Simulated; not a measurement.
The same path of C2H7BS + H2 (13 atoms, charge 0, multiplicity 1) was run twice with different band settings. Lost on the way: H5–H6. Made: B1–H6, S2–H5.

Method: RKS PBE0-D4/def2-SVP.

Relaxed end points:

```xyz
13
Properties=species:S:1:pos:R:3
B 0.230 -0.038 0.504
S 1.829 0.778 0.639
C -1.129 0.745 0.616
C 0.259 -1.594 0.269
H 0.844 0.709 -2.400
H 0.367 0.590 -2.982
H 1.408 2.051 0.808
H -1.042 1.839 0.675
H -1.783 0.494 -0.236
H -1.668 0.398 1.516
H -0.386 -2.103 1.008
H -0.185 -1.815 -0.718
H 1.257 -2.054 0.303
```

```xyz
13
Properties=species:S:1:pos:R:3
B -0.149 0.011 -0.386
S 1.648 0.941 0.379
C -1.291 0.712 0.492
C 0.139 -1.542 -0.121
H 2.546 0.573 -0.562
H -0.080 0.373 -1.554
H 1.522 2.187 -0.130
H -1.369 1.804 0.361
H -2.258 0.295 0.156
H -1.220 0.497 1.572
H 0.239 -1.802 0.947
H -0.737 -2.102 -0.496
H 1.012 -1.948 -0.658
```

Common settings: spring 5.0 eV/Å²; optimiser quadratic models (default); start path through a guess of the saddle point; force threshold 0.05 eV/Å; iteration limit 60; end points relaxed.

| run | movable images | climbing image |
| --- | --- | --- |
| 1 | 7 | yes |
| 2 | 2 | no |

Q: What does each run give, and how far can it be trusted?

A: Run 1: converged after 9 iterations, highest image 1.048 eV above the first end. A vibrational analysis at the climbing image gives one clearly imaginary mode, 654i cm⁻¹: a first-order saddle point.
Run 2: converged after 15 iterations, highest image 0.598 eV above the first end. No image climbed, so the highest image needn't sit at the top of the path. A band with more images between the same ends climbed to 1.05 eV, so this one has probably stepped over the top. So few images can step over the top or miss a turn of the path.
The orbitals stay closed-shell, which can raise the energy where a bond breaks towards radicals; this wasn't checked here.

Wall time of the runs: PBE0-D4/def2-SVP relaxation (2 runs, 13 atoms), 22 to 30 s each; PBE0-D4/def2-SVP path search (2 runs, 13 atoms), 50 s to 1.7 min each; PBE0-D4/def2-SVP vibrational analysis, 85 s. They ran on 2 threads of Intel Xeon 6975P-C (Granite Rapids). Launch command: `dft run input.yaml --threads 2 --pin off --max-ram 3072MiB --backend cpu --events-out ev --progress --plain --runs-dir out`. This isn't a like-for-like benchmark. The hosts were shared with other jobs. The program was a development build.
